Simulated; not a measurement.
C2H7AlBF can be A, `C[CH]([AlH2])BF`, or B, `C[BH][Al]([CH3])[F]`.

Gas-phase electronic energies from the program, PBE0-D4/def2-TZVP geometries. CCSD(T)/CBS adds triple-zeta CCSD(T) − MP2 to the extrapolated MP2 energy (def2 sets, frozen cores). Functionals use def2-TZVPP. B3LYP here is the variant with VWN-RPA as its local correlation; programs differ in this. Each species was taken in one conformer, which may not be the lowest.

Problem. Which isomer does CCSD(T)/CBS put lower? Give the gap. (Best estimate.)

Solution. Computed: B, by 11.7 kcal/mol.

Problem. Give E(B) − E(A) in kcal/mol with ωB97M-V, HF/def2-TZVPP, B3LYP-D4, r2SCAN-D4, PBE0-D4, MP2/def2-TZVPP, B3LYP. (Best estimate.)

Solution. The calculation gave: ωB97M-V -9.6, HF/def2-TZVPP -10.8, B3LYP-D4 -10.9, r2SCAN-D4 -10.9, PBE0-D4 -10.4, MP2/def2-TZVPP -9.8, B3LYP -12.4. None reverses the order clearly.

Largest T1 diagnostic: 0.012.

The D4 term adds +1.5 kcal/mol with B3LYP and +0.7 kcal/mol with PBE0; it sums over pairs of atoms, weighted by their polarisabilities, and B3LYP, whose exchange is more repulsive, gets the larger term.

Wall times of runs on species here (12 atoms): PBE0-D4/def2-TZVPP single point (2 runs), 2.3 to 4.5 s each; PBE0-D4/def2-TZVP vibrational analysis, 2.5 min. They ran on 4 threads of AMD EPYC 7R13 or AMD EPYC 7R43. The hosts were shared, so the times are rough. The program was a development build.
